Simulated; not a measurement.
Ts I, configuration [Rn] 5f14 6d10 7s2 7p4 6f1 (a chosen configuration; the ground configuration is not known).

All-electron calculation, Dirac Kohn-Sham, PBE, spin-unpolarised, spherical densities, finite nucleus; open shells fill j = l - 1/2 first; Fermi nuclear charge, rms radius 6.13 fm (estimated from 0.836 A^(1/3) + 0.57 fm). Program: a radial shooting solver on a logarithmic mesh with Libxc functionals.

Energy parts (eV):
| part | energy |
|---|---|
| total | -1456529.78 |
| kinetic | 2198591.95 |
| electron-nucleus | -4142838.65 |
| Hartree | 508694.42 |
| exchange-correlation | -20977.50 |

Orbitals (lengths in bohr, moments of r in powers of bohr; r(max) is where P^2 peaks; r(90%) holds 90 % of the orbital's charge):
orbital	occ.	eigenvalue (eV)	r(max)	r(90%)
1s1/2	2	-216206.0	0.004635	0.0173
2s1/2	2	-44945.80	0.03164	0.0600
2p1/2	2	-44037.86	0.01977	0.0499
2p3/2	4	-30011.48	0.03280	0.0692
3s1/2	2	-12182.67	0.09198	0.147
3p1/2	2	-11689.13	0.08294	0.139
3p3/2	4	-8270.857	0.1080	0.174
3d3/2	4	-7449.877	0.08127	0.154
3d5/2	6	-6902.132	0.08720	0.162
4s1/2	2	-3571.571	0.2042	0.304
4p1/2	2	-3318.199	0.1979	0.300
4p3/2	4	-2329.670	0.2432	0.364
4d3/2	4	-1926.030	0.2292	0.359
4d5/2	6	-1774.985	0.2404	0.375
4f5/2	6	-1247.301	0.1952	0.355
4f7/2	8	-1202.217	0.1999	0.362
5s1/2	2	-980.0188	0.4048	0.584
5p1/2	2	-862.2680	0.4062	0.594
5p3/2	4	-570.0028	0.4896	0.717
5d3/2	4	-396.0428	0.5022	0.763
5d5/2	6	-356.1404	0.5246	0.798
5f5/2	6	-147.8694	0.5516	0.923
5f7/2	8	-138.7241	0.5631	0.945
6s1/2	2	-208.3498	0.7867	1.16
6p1/2	2	-162.6767	0.8167	1.22
6p3/2	4	-94.3624	1.003	1.53
6d3/2	4	-39.4826	1.149	1.91
6d5/2	6	-33.2426	1.214	2.04
6f5/2	1	-0.4284	16.30	23.6
6f7/2	0	-0.4282	16.31	23.6
7s1/2	2	-29.3184	1.684	2.67
7p1/2	2	-17.7351	1.884	3.15
7p3/2	2	-9.3963	2.505	4.31

The highest occupied level is 6f5/2 at -0.428 eV. The electron density at the nucleus is 5.551e+07 e/bohr^3. Summed over all electrons, <r^2> = 394.5 bohr^2, which gives a Langevin (diamagnetic) susceptibility term of -312 x 10^-6 cm^3/mol. The density falls to 0.001 e/bohr^3 at r = 4.47 bohr.

The run behind this took 0.24 s of wall time on one thread (processor not recorded).
